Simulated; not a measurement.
One change: `OC(F)([SiH3])[SeH]` becomes `OC(F)(F)[SiH3]`.

PBE0-D4/def2-TZVP geometries, multiplicity 1. Each molecule was computed in one conformer, which needn't be the lowest.

Scalar relativity is left out up to krypton.

| property | `OC(F)([SiH3])[SeH]` |
| --- | --- |
| HOMO energy (PBE/def2-TZVPP) / eV | -5.82 |
| LUMO energy (PBE0/def2-TZVPP) / eV | -0.58 |
| size of the dipole moment (ωB97M-V/def2-TZVPP) / D | 1.99 |
| HOMO–LUMO gap (B3LYP/def2-TZVPP) / eV | 5.94 |
| HOMO energy (B3LYP/def2-TZVPP) / eV | -6.76 |
| LUMO energy (B3LYP/def2-TZVPP) / eV | -0.82 |

(1) What does the change do to each property? (An estimate is asked.)

Results:

(1) Computed: 
| property | `OC(F)(F)[SiH3]` | shift |
| --- | --- | --- |
| HOMO energy (PBE/def2-TZVPP) / eV | -7.85 | -2.03 |
| LUMO energy (PBE0/def2-TZVPP) / eV | 0.37 | 0.95 |
| size of the dipole moment (ωB97M-V/def2-TZVPP) / D | 0.79 | -1.20 |
| HOMO–LUMO gap (B3LYP/def2-TZVPP) / eV | 9.32 | 3.38 |
| HOMO energy (B3LYP/def2-TZVPP) / eV | -9.18 | -2.42 |
| LUMO energy (B3LYP/def2-TZVPP) / eV | 0.13 | 0.95 |

With PBE0 the HOMO falls by 2.39 eV and the LUMO rises by 0.95 eV, so the gap widens by about 3.34 eV. PBE moves the HOMO by -2.03 eV and ωB97M-V by -2.50 eV. Dipoles are sizes alone; their direction can turn.

B3LYP here is the variant with VWN-RPA as its local correlation; programs differ in this.

Spin–orbit coupling is left out; it splits and shifts lone-pair levels of the heavy atoms by tenths of an eV.

Positive LUMOs are unbound, so they and the gaps depend on the basis.

Wall-clock times of runs on species here (9 to 10 atoms): PBE0-D4/def2-TZVPP single point (2 runs), 2.5 to 3.8 s each; B97M-V/def2-TZVPP single point, 7.5 s; wB97M-V/def2-TZVPP single point (2 runs), 9.5 to 10 s each; PBE0-D4/def2-TZVP relaxation (2 runs), 21 to 42 s each; PBE0-D4/def2-TZVP vibrational analysis, 2.7 min. They ran on 4 threads of Arm Neoverse V1 or virtual AMD Turin. The hosts were shared, so the times are rough. The program was a development build.
